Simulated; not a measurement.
Reactions of C$_{2}$H$_{7}$ClSn (`C[CH](Cl)[SnH3]`).

Calculated with an electronic-structure code (gas phase, PBE0-D4/def2-TZVP geometries, no zero-point term in ΔE). CCSD(T)/CBS is the MP2 limit (def2-TZVPP, def2-QZVPP) plus CCSD(T) − MP2 in def2-TZVPP, frozen cores. This one scheme is used for every species. DFT in def2-TZVPP. B3LYP here is the variant with VWN-RPA as its local correlation; programs differ in this. def2 core potentials past Kr. For Ge, Hf, I, Sn outer-core shells are correlated without core-valence functions, which leaves a few kJ/mol of doubt a bond. Scalar relativity is left out up to krypton. One conformer a species, not always the lowest.

| reaction | CCSD(T)/CBS(def2) (kcal/mol) |
| --- | --- |
| `C[CH](Cl)[SnH3]` + `OC(F)(F)F` → `FC(F)(F)[O][SnH3]` + `CCCl` | ? |
| `C[CH](Cl)[SnH3]` + `[ZnH2]` → `C[CH](Cl)[ZnH]` + `[SnH4]` | -0.4 |
| `C[CH](Cl)[SnH3]` + `O[SiH2][SiH3]` → `[SiH3][SiH2][O][SnH3]` + `CCCl` | ? |
| `C[CH](Cl)[SnH3]` + `[SiH3]C=S` → `S=C[SiH2][SnH3]` + `CCCl` | -14.2 |
| `C[CH](Cl)[SnH3]` + `C[O][GeH]([OH])[F]` → `C[O][GeH]([F])[O]C` + `Cl[CH2][SnH3]` | 15.7 |
| `C[CH](Cl)[SnH3]` + `[OH][Hf]([Cl])([Cl])[Cl]` → `C[O][Hf]([Cl])([Cl])[Cl]` + `Cl[CH2][SnH3]` | 11.7 |
| `C[CH](Cl)[SnH3]` + HI → `[SnH3][I]` + `CCCl` | ? |
| `C[CH](Cl)[SnH3]` + `CCCF` → `C[CH2][SnH3]` + `CC(Cl)CF` | -2.0 |
| `C[CH](Cl)[SnH3]` + H₂O → `[OH][SnH3]` + `CCCl` | -9.3 |
| `C[CH](Cl)[SnH3]` + H₂S → `[SH][SnH3]` + `CCCl` | -20.6 |

(1) Fill in the missing values. (Estimate.)

Largest T1 diagnostic: 0.016, for `[ZnH2]`.

Results:

(1) Computed: `C[CH](Cl)[SnH3]` + `OC(F)(F)F` → `FC(F)(F)[O][SnH3]` + `CCCl`: -16.7 kcal/mol; `C[CH](Cl)[SnH3]` + `O[SiH2][SiH3]` → `[SiH3][SiH2][O][SnH3]` + `CCCl`: -16.0 kcal/mol; `C[CH](Cl)[SnH3]` + HI → `[SnH3][I]` + `CCCl`: -34.2 kcal/mol.

Wall times of runs on species here (2 to 13 atoms): PBE0-D4/def2-TZVPP single point (25 runs), 0.2 to 13 s each on 2 to 4 threads, plus one NVIDIA H100 GPU for one of the runs; PBE0-D4/def2-TZVP vibrational analysis (18 runs), 0.8 s to 3.9 min each on 2 to 4 threads. They ran on various AMD EPYC, Arm Neoverse and Intel Xeon processors (where recorded). Some hosts and some GPUs were shared with other jobs. The program was a development build.
